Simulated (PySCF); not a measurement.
# Exercise with solution: oscillator strength and radiative lifetime

Al2(mu-F)2(H)4 (Al2F2H4), SMILES [F][AlH2].[F][AlH2] (of the two monomers; the molecule is their bridged dimer), neutral, multiplicity 1.

Geometry optimised at r2SCAN-D4/def2-SVP. The isomer is the one that the SMILES or the coordinates give; other isomers of the formula were not compared.

TDA-CAM-B3LYP/def2-SVPD in PySCF puts the first singlet state with f over 0.02 at 7.85 eV (vertical), with the transition dipole (0.718, 0.000, 0.000) in atomic units.

**Question.** Find the oscillator strength, the wavelength and the radiative lifetime that this transition would have in vacuum if emission retraced absorption.

**Answer.** 
|μ|² = 0.5155 au, so |μ| = 1.82 D. ΔE = 7.85/27.211 = 0.2885 hartree. f = (2/3) ΔE |μ|² = 0.099 (the program prints 0.099).
λ = 1239.84/7.85 = 158 nm; ν = 63314 cm⁻¹.
Einstein's coefficient A = 0.6670 ν² f s⁻¹ (ν in cm⁻¹) = 2.7e8 s⁻¹, so τ = 1/A = 3.8 ns. This state is S3; the lower singlets have f = 0.000, 0.000. The figure is the radiative limit of this one transition; relaxation, internal conversion, crossing to triplets and a medium change what is measured.
